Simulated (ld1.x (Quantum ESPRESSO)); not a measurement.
Wu–Cohen ultrasoft dataset for Al (Z = 13), scalar-relativistic all-electron reference.

* Element: aluminium (Al)
* Generator: ld1.x (Quantum ESPRESSO) 7.5
* Type: ultrasoft
* Functional: Wu–Cohen
* Relativity: scalar-relativistic
* Frozen core: [Ne]
* Valence charge: 3
* Reference configuration: 3s2 3p1
* Partial waves: 3s (bound): rcut 1.90, rcutus 2.35 bohr; 3s channel at 3.65 Ry: rcut 1.90, rcutus 2.35 bohr; 3p (bound): rcut 2.60, rcutus 3.10 bohr; 3p channel at 1.2 Ry: rcut 2.60, rcutus 3.10 bohr
* Local potential: all-electron potential smoothed inside 2.85 bohr (lloc = -1)
* Core correction: none
* Augmentation charge: PSQ, radius 1.50 bohr

Calculated quality:

```
Configuration tests                       : test run stopped at test 2 of 7 (negative rho)
Lowest eigenvalue of the overlap operator : -1.43 (p channel); it is negative, so in a basis up to 400 Ry S is not positive definite and the file is unfit for use
Density cutoff estimated by the generator : 107 Ry
```

The ghost test of this file was not conclusive. Its overlap operator is not positive definite in a basis up to 400 Ry (lowest eigenvalue p -1.43), so the file is unfit for use: the generalised eigenproblem breaks down once the basis is large enough, and its test numbers describe a broken file.

Generation and tests took about 0.55 s on one core of a shared server CPU.
